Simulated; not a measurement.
Isoelectronic series with 3 electrons, each ion in its NIST ground configuration. Method: scalar-relativistic Kohn-Sham, PBE, spin-polarised, spherical densities, finite nucleus; open shells are filled with parallel spins first (spin-orbit coupling, left out, can overturn this in heavy ions); Fermi nuclear charge, rms radius of each element as measured or else 0.836 A^(1/3) + 0.57 fm; computed with a radial shooting solver on a logarithmic mesh with Libxc functionals. Total energies (hartree) and orbital eigenvalues (Ry) (* marks an orbital that is empty in some or all of the ions):

ion	configuration	E (hartree)	2p up*	2s up	1s down	1s up
K16+	[He] 2s1	-388.81103	-71.35055	-74.11418	-322.9715	-323.3405
Co24+	[He] 2s1	-800.59691	-155.5290	-160.3124	-678.7837	-679.3368
Br32+	[He] 2s1	-1365.37200	-272.6598	-280.7837	-1170.107	-1170.853
Tc40+	[He] 2s1	-2089.78004	-423.4412	-437.2748	-1802.584	-1803.533
Sb48+	[He] 2s1	-2982.88207	-608.7739	-632.1902	-2583.919	-2585.087
Pr56+	[He] 2s1	-4056.7699	-829.7704	-868.7636	-3524.399	-3525.807
Ho64+	[He] 2s1	-5327.4155	-1087.769	-1151.307	-4637.603	-4639.276
Re72+	[He] 2s1	-6816.1586	-1384.352	-1485.621	-5941.654	-5943.629
Bi80+	[He] 2s1	-8551.6217	-1721.370	-1879.579	-7460.810	-7463.132
Pa88+	[He] 2s1	-10572.9195	-2100.969	-2344.093	-9228.121	-9230.856
Es96+	[He] 2s1	-12935.1382	-2525.634	-2894.743	-11289.98	-11293.22

Timing: 11 timed runs behind this took 0.07 to 0.1 s of wall time each (median 0.09 s), on one thread (processor not recorded).
